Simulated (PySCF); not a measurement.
CH4N, charge -1, singlet, geometry from GFN2-xTB (a state made from the parent by changing its charge); CCSD/6-31G (PySCF).

The PySCF input:
```python
from pyscf import gto, scf, cc

mol = gto.Mole()
mol.atom = '''
    C    -0.550091    0.137631    0.116936
    N     0.705914   -0.290934   -0.231033
    H    -0.839224    0.171356    1.261819
    H    -1.307578   -0.532881   -0.331230
    H    -0.891479    1.218334   -0.216274
    H     1.397430    0.353939    0.201303
'''
mol.basis = '6-31g'
mol.charge = -1
mol.spin = 0
mol.verbose = 4
mol.build()

mf = scf.RHF(mol)
mf.kernel()

mycc = cc.CCSD(mf)
mycc.kernel()
print('E(CCSD) = %.10f' % mycc.e_tot)
```

What the program printed (banner, timings and long lists left out):

```
PySCF version 2.14.0

[INPUT] verbose = 4
[INPUT] num. atoms = 6
[INPUT] num. electrons = 18
[INPUT] charge = -1
[INPUT] spin (= nelec alpha-beta = 2S) = 0
[INPUT] symmetry False subgroup None
[INPUT] Mole.unit = angstrom
[INPUT] Symbol           X                Y                Z      unit          X                Y                Z       unit  Magmom
[INPUT]  1 C     -0.550091000000   0.137631000000   0.116936000000 AA   -1.039521333588   0.260084896250   0.220977014102 Bohr   0.0
[INPUT]  2 N      0.705914000000  -0.290934000000  -0.231033000000 AA    1.333984127496  -0.549785580324  -0.436589095737 Bohr   0.0
[INPUT]  3 H     -0.839224000000   0.171356000000   1.261819000000 AA   -1.585903517162   0.323815909801   2.384492328773 Bohr   0.0
[INPUT]  4 H     -1.307578000000  -0.532881000000  -0.331230000000 AA   -2.470964306507  -1.006999146984  -0.625933984240 Bohr   0.0
[INPUT]  5 H     -0.891479000000   1.218334000000  -0.216274000000 AA   -1.684651155801   2.302317588246  -0.408698627864 Bohr   0.0
[INPUT]  6 H      1.397430000000   0.353939000000   0.201303000000 AA    2.640759978251   0.668847774802   0.380407538053 Bohr   0.0

nuclear repulsion = 36.3097599431446
number of shells = 18
number of NR pGTOs = 60
number of NR cGTOs = 26
basis = 6-31g
ecp = {}

******** <class 'pyscf.scf.hf.RHF'> ********
method = RHF
initial guess = minao
damping factor = 0
level_shift factor = 0
DIIS = <class 'pyscf.scf.diis.CDIIS'>
diis_start_cycle = 1
diis_space = 8
diis_damp = 0
SCF conv_tol = 1e-09
SCF conv_tol_grad = None
SCF max_cycles = 50
direct_scf = True
direct_scf_tol = 1e-13
Set gradient conv threshold to 3.16228e-05
Initial guess from minao.
init E= -94.4593254524791
  HOMO = -0.182260574668487  LUMO = 0.172976501171507  gap/eV = 9.66649
cycle= 1 E= -94.4047799671605  delta_E= 0.0545  |g|= 0.485  |ddm|=  2.1
  HOMO = 0.089299346535292  LUMO = 0.448763093701616  gap/eV = 9.78151
cycle= 2 E= -94.447366431547  delta_E= -0.0426  |g|= 0.296  |ddm|= 0.994
  HOMO = -0.00918691921788595  LUMO = 0.453689616054983  gap/eV = 12.59551
cycle= 3 E= -94.4672242703795  delta_E= -0.0199  |g|= 0.0246  |ddm|= 0.335
  HOMO = -0.0129850255781698  LUMO = 0.455190678843494  gap/eV = 12.73971
cycle= 4 E= -94.4675251709404  delta_E= -0.000301  |g|= 0.0039  |ddm|= 0.0565
  HOMO = -0.0131491797259708  LUMO = 0.455119605565931  gap/eV = 12.74224
cycle= 5 E= -94.4675348307312  delta_E= -9.66e-06  |g|= 0.00101  |ddm|= 0.0108
  HOMO = -0.0133074343000947  LUMO = 0.454985145293804  gap/eV = 12.74289
cycle= 6 E= -94.4675353971365  delta_E= -5.66e-07  |g|= 0.000315  |ddm|= 0.00286
  HOMO = -0.0132722717408358  LUMO = 0.455034222342191  gap/eV = 12.74327
cycle= 7 E= -94.4675354418995  delta_E= -4.48e-08  |g|= 5.92e-05  |ddm|= 0.0007
  HOMO = -0.0132795157768566  LUMO = 0.455033355143333  gap/eV = 12.74344
cycle= 8 E= -94.4675354448418  delta_E= -2.94e-09  |g|= 1.24e-05  |ddm|= 0.000273
  HOMO = -0.0132803239937838  LUMO = 0.455033429417632  gap/eV = 12.74347
cycle= 9 E= -94.4675354449888  delta_E= -1.47e-10  |g|= 2.47e-06  |ddm|= 6.64e-05
  HOMO = -0.0132803562047359  LUMO = 0.455033534513  gap/eV = 12.74347
Extra cycle  E= -94.467535444994  delta_E= -5.2e-12  |g|= 1.16e-06  |ddm|= 9.1e-06
converged SCF energy = -94.467535444994

******** <class 'pyscf.cc.ccsd.CCSD'> ********
CC2 = 0
CCSD nocc = 9, nmo = 26
max_cycle = 50
direct = 0
conv_tol = 1e-07
conv_tol_normt = 1e-05
diis_space = 6
diis_start_cycle = 0
diis_start_energy_diff = 1e+09
Init t2, MP2 energy = -94.6794879695672  E_corr(MP2) -0.211952524573146
Init E_corr(CCSD) = -0.211952524573971
cycle = 1  E_corr(CCSD) = -0.223906863710147  dE = -0.0119543391  norm(t1,t2) = 0.0459141
cycle = 2  E_corr(CCSD) = -0.23081867225542  dE = -0.00691180855  norm(t1,t2) = 0.0158683
cycle = 3  E_corr(CCSD) = -0.232901015371398  dE = -0.00208234312  norm(t1,t2) = 0.00793365
cycle = 4  E_corr(CCSD) = -0.234128849793995  dE = -0.00122783442  norm(t1,t2) = 0.00308464
cycle = 5  E_corr(CCSD) = -0.23404419505241  dE = 8.46547416e-05  norm(t1,t2) = 0.00101073
cycle = 6  E_corr(CCSD) = -0.234014743580621  dE = 2.94514718e-05  norm(t1,t2) = 0.000315933
cycle = 7  E_corr(CCSD) = -0.234013466053828  dE = 1.27752679e-06  norm(t1,t2) = 0.000105257
cycle = 8  E_corr(CCSD) = -0.234014585380929  dE = -1.1193271e-06  norm(t1,t2) = 2.90405e-05
cycle = 9  E_corr(CCSD) = -0.234014227888386  dE = 3.57492543e-07  norm(t1,t2) = 9.51837e-06
cycle = 10  E_corr(CCSD) = -0.234014109936608  dE = 1.17951778e-07  norm(t1,t2) = 3.04253e-06
cycle = 11  E_corr(CCSD) = -0.23401398812054  dE = 1.21816068e-07  norm(t1,t2) = 1.09434e-06
cycle = 12  E_corr(CCSD) = -0.234013960089462  dE = 2.80310778e-08  norm(t1,t2) = 3.5602e-07
CCSD converged
E(CCSD) = -94.70154940508347  E_corr = -0.2340139600894622
E(CCSD) = -94.7015494051
```
